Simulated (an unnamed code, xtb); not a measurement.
## Ranking isomers of C4HF3O

3 gas-phase structures of C4HF3O, from a drawn sample of its isomers (lower ones may exist). Each was relaxed with GFN2-xTB; where two conformers were screened, the lower at r2SCAN-D4/def2-SVP is listed:

A. `Fc1coc(F)c1F`, a singlet
B. `O=C=CC(F)=C(F)F`, a singlet
C. `O=CC#CC(F)(F)F`, a singlet

Q: Estimate their order in r2SCAN-D4/def2-SVP energy at these geometries, lowest first.

A: Calculated order at r2SCAN-D4/def2-SVP: A (0.0), B (16.2), C (53.4) kJ/mol.

Energies above the lowest of each column, in kJ/mol; the last columns are at B3LYP/def2-SVP geometries:

```
structure  GFN2-xTB  HF/STO-3G  r2SCAN-D4/def2-SVP  B3LYP/def2-SVP  CCSD(T)/def2-SVP + ΔMP2/def2-TZVPP
        A       0.0        0.0                 0.0             0.0                                 0.0
        B      91.1      180.1                16.2             9.5                                14.1
        C     173.2      186.9                53.4            38.8                                17.0
```

Every level run on A puts it lowest or level with the lowest. Flexible structures stand in one conformer each, not always the lowest. The ΔMP2 step shifts differences by up to 14.7 kJ/mol, which makes them less sure. ΔMP2 is the change of the MP2 energy from the smaller to the larger basis.

Programs: unnamed code, xtb 6.7.1.

Wall-clock times with 9 atoms in the input: unnamed code (15 runs), 0.25 to 25 s each. They ran on 2 threads of Intel Xeon at 2.7 GHz. The hosts were shared, so the times are rough. The unnamed code was a development build.
